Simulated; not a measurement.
# Which method gave which barrier?

Saddle point of CH4Cl3Ga, singlet (GaCl₃ ([Cl][Ga]([Cl])[Cl]) + CH₄ → CH₃Cl₂Ga ([CH3][Ga]([Cl])[Cl]) + HCl; bonds formed: Ga1–C6, Cl2–H5; bonds broken: Ga1–Cl2, H5–C6), PBE0-D4/def2-TZVP structure:

```
9
angstrom
Ga -0.6613 -0.2697 -0.7852
Cl 1.0786 1.1615 -1.6528
Cl -0.4517 -2.2081 -1.6487
Cl -2.5340 0.7411 -0.9100
H 0.9044 0.6722 -0.2268
C 0.3280 -0.0100 1.0180
H 1.2968 0.4592 1.2476
H -0.4091 0.5051 1.6342
H 0.4481 -1.0513 1.3235
```

Program: an electronic-structure code. Basis: def2-TZVPP, with def2-QZVPP for the basis limit. Cores are frozen in the correlated methods. Filled d shells of the heavier atoms are correlated. The def2 sets are not built for correlating such inner shells, so the correlated values are less sure here. Extrapolation: Hartree–Fock as exp(−7.88 √X), correlation as X^−2.97. Four methods, as single points on the PBE0-D4 structures, gave these electronic barriers from the start structure: 36.12, 39.30, 47.86, 59.90 kcal/mol.

Task: The methods were, in alphabetical order, BHLYP-D4, HF, PBE-D4, PBE0-D4. Which gave which? (A judgement: the text doesn't fix the answer.)

Result: The calculation gives: PBE-D4 36.12; PBE0-D4 39.30; BHLYP-D4 47.86; HF 59.90 kcal/mol. For comparison, CCSD(T) at an estimated basis limit (MP2 extrapolated from triple and quadruple zeta, plus CCSD(T) − MP2 in triple zeta) gives 42.76 kcal/mol.

The T1 diagnostic stays at or below 0.011.

Labels in which every atom is bracketed show which atoms are joined, not bond orders.

For scale, one of the runs: CCSD(T)/def2-TZVPP, 261 basis functions, launched by `dft run in.yaml --threads 8 --pin off --events-out ev --progress --plain --max-ram 19148MiB`. The run took 2.3 min on 8 CPU threads of an Arm Neoverse V2 (shared host), with 5.8 GiB of host memory at its peak.
